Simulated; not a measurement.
## Molecular dynamics of CHOSe

The input (input.yaml):

```yaml
crystal:
  periodic: [false, false, false]
  atoms:
    - { symbol: O, position_ang: [-1.126613, 0.071383, -0.135009] }
    - { symbol: C, position_ang: [0.142137, -0.028958, 0.032632] }
    - { symbol: Se, position_ang: [1.414205, -0.910166, 0.810821] }
    - { symbol: H, position_ang: [-0.42973, 0.867731, -0.708444] }
magnetization:
  spin_polarized: true
  initial_magnetization: 1
basis:
  gaussian: { orbitals: def2-SVPD }
hamiltonian:
  xc: pbe0
md:
  timestep: 0.5
  n_steps: 200
  ensemble: nve
  temperature: 100.0
  initial_velocities: maxwell_boltzmann
  seed: 11012
```

Launched with:

```bash
$ dft run input.yaml --threads 2 --pin off --max-ram 3072MiB --backend cpu --events-out ev --progress --plain --runs-dir out
```

It starts at the highest image of a converged band, a first-order saddle point between two minima.

Output, in part (one step line in 4, the closing report, with atoms numbered from 0):

```
md step     0: t =     0.00 fs  T =   100.0 K  F+E_penalty+E_count = -68424.99236574 eV  E_kin = 0.025852 eV  conserved = -68424.96651374 eV  (35 SCF iters)
md step     4: t =     2.00 fs  T =   101.7 K  F+E_penalty+E_count = -68424.99280365 eV  E_kin = 0.026303 eV  conserved = -68424.96650029 eV  (39 SCF iters)
md step     8: t =     4.00 fs  T =   121.6 K  F+E_penalty+E_count = -68424.99788877 eV  E_kin = 0.031448 eV  conserved = -68424.96644069 eV  (40 SCF iters)
md step    12: t =     6.00 fs  T =   228.9 K  F+E_penalty+E_count = -68425.02539033 eV  E_kin = 0.059184 eV  conserved = -68424.96620586 eV  (37 SCF iters)
md step    16: t =     8.00 fs  T =   687.6 K  F+E_penalty+E_count = -68425.14327719 eV  E_kin = 0.177759 eV  conserved = -68424.96551807 eV  (40 SCF iters)
md step    20: t =    10.00 fs  T =  2121.9 K  F+E_penalty+E_count = -68425.51452356 eV  E_kin = 0.548560 eV  conserved = -68424.96596310 eV  (39 SCF iters)
md step    24: t =    12.00 fs  T =  4257.4 K  F+E_penalty+E_count = -68426.06876346 eV  E_kin = 1.100629 eV  conserved = -68424.96813459 eV  (38 SCF iters)
md step    28: t =    14.00 fs  T =  5296.3 K  F+E_penalty+E_count = -68426.34073012 eV  E_kin = 1.369209 eV  conserved = -68424.97152095 eV  (39 SCF iters)
md step    32: t =    16.00 fs  T =  3685.3 K  F+E_penalty+E_count = -68425.92005647 eV  E_kin = 0.952728 eV  conserved = -68424.96732845 eV  (38 SCF iters)
md step    36: t =    18.00 fs  T =  2519.6 K  F+E_penalty+E_count = -68425.61710871 eV  E_kin = 0.651376 eV  conserved = -68424.96573236 eV  (39 SCF iters)
md step    40: t =    20.00 fs  T =  2949.0 K  F+E_penalty+E_count = -68425.73394139 eV  E_kin = 0.762378 eV  conserved = -68424.97156311 eV  (39 SCF iters)
md step    44: t =    22.00 fs  T =  1761.7 K  F+E_penalty+E_count = -68425.41784791 eV  E_kin = 0.455425 eV  conserved = -68424.96242317 eV  (38 SCF iters)
md step    48: t =    24.00 fs  T =  2164.2 K  F+E_penalty+E_count = -68425.53046730 eV  E_kin = 0.559489 eV  conserved = -68424.97097860 eV  (39 SCF iters)
md step    52: t =    26.00 fs  T =  1168.7 K  F+E_penalty+E_count = -68425.26698660 eV  E_kin = 0.302141 eV  conserved = -68424.96484555 eV  (42 SCF iters)
md step    56: t =    28.00 fs  T =  1808.1 K  F+E_penalty+E_count = -68425.43710557 eV  E_kin = 0.467442 eV  conserved = -68424.96966374 eV  (41 SCF iters)
md step    60: t =    30.00 fs  T =  1379.9 K  F+E_penalty+E_count = -68425.32004946 eV  E_kin = 0.356733 eV  conserved = -68424.96331690 eV  (42 SCF iters)
md step    64: t =    32.00 fs  T =  2650.0 K  F+E_penalty+E_count = -68425.65731358 eV  E_kin = 0.685085 eV  conserved = -68424.97222889 eV  (42 SCF iters)
md step    68: t =    34.00 fs  T =  2383.3 K  F+E_penalty+E_count = -68425.58252592 eV  E_kin = 0.616133 eV  conserved = -68424.96639263 eV  (44 SCF iters)
md step    72: t =    36.00 fs  T =  2830.2 K  F+E_penalty+E_count = -68425.69838621 eV  E_kin = 0.731670 eV  conserved = -68424.96671670 eV  (45 SCF iters)
md step    76: t =    38.00 fs  T =  3926.5 K  F+E_penalty+E_count = -68425.98629217 eV  E_kin = 1.015077 eV  conserved = -68424.97121476 eV  (46 SCF iters)
md step    80: t =    40.00 fs  T =  2990.2 K  F+E_penalty+E_count = -68425.73892531 eV  E_kin = 0.773031 eV  conserved = -68424.96589474 eV  (43 SCF iters)
md step    84: t =    42.00 fs  T =  2186.0 K  F+E_penalty+E_count = -68425.53290396 eV  E_kin = 0.565117 eV  conserved = -68424.96778713 eV  (43 SCF iters)
md step    88: t =    44.00 fs  T =  1588.0 K  F+E_penalty+E_count = -68425.37570582 eV  E_kin = 0.410531 eV  conserved = -68424.96517468 eV  (46 SCF iters)
md step    92: t =    46.00 fs  T =  2776.9 K  F+E_penalty+E_count = -68425.68527283 eV  E_kin = 0.717897 eV  conserved = -68424.96737579 eV  (42 SCF iters)
md step    96: t =    48.00 fs  T =  4033.6 K  F+E_penalty+E_count = -68426.01118103 eV  E_kin = 1.042775 eV  conserved = -68424.96840651 eV  (39 SCF iters)
md step   100: t =    50.00 fs  T =  4587.9 K  F+E_penalty+E_count = -68426.15730675 eV  E_kin = 1.186060 eV  conserved = -68424.97124676 eV  (38 SCF iters)
md step   104: t =    52.00 fs  T =  3064.1 K  F+E_penalty+E_count = -68425.75971024 eV  E_kin = 0.792127 eV  conserved = -68424.96758283 eV  (32 SCF iters)
md step   108: t =    54.00 fs  T =  1529.9 K  F+E_penalty+E_count = -68425.36086417 eV  E_kin = 0.395503 eV  conserved = -68424.96536163 eV  (37 SCF iters)
md step   112: t =    56.00 fs  T =  1728.2 K  F+E_penalty+E_count = -68425.41802866 eV  E_kin = 0.446785 eV  conserved = -68424.97124339 eV  (37 SCF iters)
md step   116: t =    58.00 fs  T =  1204.4 K  F+E_penalty+E_count = -68425.27393591 eV  E_kin = 0.311354 eV  conserved = -68424.96258175 eV  (38 SCF iters)
md step   120: t =    60.00 fs  T =  3055.3 K  F+E_penalty+E_count = -68425.76038552 eV  E_kin = 0.789862 eV  conserved = -68424.97052363 eV  (37 SCF iters)
md step   124: t =    62.00 fs  T =  3616.5 K  F+E_penalty+E_count = -68425.90120027 eV  E_kin = 0.934934 eV  conserved = -68424.96626633 eV  (37 SCF iters)
md step   128: t =    64.00 fs  T =  5058.7 K  F+E_penalty+E_count = -68426.27687356 eV  E_kin = 1.307774 eV  conserved = -68424.96909946 eV  (40 SCF iters)
md step   132: t =    66.00 fs  T =  5190.9 K  F+E_penalty+E_count = -68426.31085293 eV  E_kin = 1.341956 eV  conserved = -68424.96889658 eV  (40 SCF iters)
md step   136: t =    68.00 fs  T =  4088.0 K  F+E_penalty+E_count = -68426.02603209 eV  E_kin = 1.056820 eV  conserved = -68424.96921244 eV  (42 SCF iters)
md step   140: t =    70.00 fs  T =  2217.6 K  F+E_penalty+E_count = -68425.53965784 eV  E_kin = 0.573286 eV  conserved = -68424.96637136 eV  (42 SCF iters)
md step   144: t =    72.00 fs  T =  1035.2 K  F+E_penalty+E_count = -68425.23302451 eV  E_kin = 0.267613 eV  conserved = -68424.96541144 eV  (44 SCF iters)
md step   148: t =    74.00 fs  T =  1327.2 K  F+E_penalty+E_count = -68425.31227181 eV  E_kin = 0.343114 eV  conserved = -68424.96915797 eV  (41 SCF iters)
md step   152: t =    76.00 fs  T =  1547.8 K  F+E_penalty+E_count = -68425.36476538 eV  E_kin = 0.400143 eV  conserved = -68424.96462257 eV  (47 SCF iters)
md step   156: t =    78.00 fs  T =  2937.4 K  F+E_penalty+E_count = -68425.72987054 eV  E_kin = 0.759374 eV  conserved = -68424.97049633 eV  (44 SCF iters)
md step   160: t =    80.00 fs  T =  2653.5 K  F+E_penalty+E_count = -68425.65225175 eV  E_kin = 0.685976 eV  conserved = -68424.96627552 eV  (44 SCF iters)
md step   164: t =    82.00 fs  T =  3187.4 K  F+E_penalty+E_count = -68425.79217359 eV  E_kin = 0.823998 eV  conserved = -68424.96817562 eV  (52 SCF iters)
md step   168: t =    84.00 fs  T =  2961.7 K  F+E_penalty+E_count = -68425.73553078 eV  E_kin = 0.765658 eV  conserved = -68424.96987319 eV  (43 SCF iters)
md step   172: t =    86.00 fs  T =  2187.0 K  F+E_penalty+E_count = -68425.53325245 eV  E_kin = 0.565385 eV  conserved = -68424.96786777 eV  (40 SCF iters)
md step   176: t =    88.00 fs  T =  1932.7 K  F+E_penalty+E_count = -68425.46672136 eV  E_kin = 0.499654 eV  conserved = -68424.96706698 eV  (41 SCF iters)
md step   180: t =    90.00 fs  T =  1823.6 K  F+E_penalty+E_count = -68425.43697534 eV  E_kin = 0.471449 eV  conserved = -68424.96552622 eV  (43 SCF iters)
md step   184: t =    92.00 fs  T =  3043.3 K  F+E_penalty+E_count = -68425.75621011 eV  E_kin = 0.786752 eV  conserved = -68424.96945780 eV  (41 SCF iters)
md step   188: t =    94.00 fs  T =  3548.7 K  F+E_penalty+E_count = -68425.88318642 eV  E_kin = 0.917401 eV  conserved = -68424.96578539 eV  (41 SCF iters)
md step   192: t =    96.00 fs  T =  3946.2 K  F+E_penalty+E_count = -68425.99097388 eV  E_kin = 1.020176 eV  conserved = -68424.97079824 eV  (40 SCF iters)
md step   196: t =    98.00 fs  T =  2484.1 K  F+E_penalty+E_count = -68425.60825072 eV  E_kin = 0.642185 eV  conserved = -68424.96606622 eV  (40 SCF iters)
md step   200: t =   100.00 fs  T =  2295.4 K  F+E_penalty+E_count = -68425.56164535 eV  E_kin = 0.593404 eV  conserved = -68424.96824086 eV  (46 SCF iters)
Total energy: -68425.56168410 eV, -2514.5930113791 hartree
Atom 0 at    -1.099789     0.078710    -0.164864 Å, force     2.069497     2.643407    -1.101398 eV/Å
Atom 1 at     0.187034    -0.095386     0.103688 Å, force    -2.862120     2.505290    -2.025175 eV/Å
Atom 2 at     1.407220    -0.903126     0.805097 Å, force     2.874688    -2.722769     2.131992 eV/Å
Atom 3 at    -0.843251     0.991409    -0.632826 Å, force    -2.082066    -2.425927     0.994581 eV/Å
Dipole moment:    -0.119085     0.305678    -0.183674 e Å
```

All steps were run. The conserved energy stayed within 1.5 meV per atom of its start (net change -0.43 meV per atom), so the integration is sound. The kinetic energy rose, since the run started high on the potential surface and went downhill. A run of 0.1 ps of so small a system gives no equilibrium averages.

Between its relaxed ends the band would form C2–H4 and break O1–H4. These pairs go: C2–H4 1.30 → 1.67 Å, O1–H4 1.20 → 1.06 Å. In the last frame they stand as before the step (other bonds may differ from the relaxed reactants and products). It ends as one piece, CHOSe. Pairs count as bonded within 1.25 times the sum of covalent radii (0.12 Å more for H–H).

Last frame:

```xyz
4
Properties=species:S:1:pos:R:3
O -1.100 0.079 -0.165
C 0.187 -0.095 0.104
Se 1.407 -0.903 0.805
H -0.843 0.991 -0.633
```

The run took 7.9 min on 2 threads of Intel(R) Xeon(R) CPU @ 2.60GHz (Ice Lake), on a shared host, peak memory 0.27 GiB.
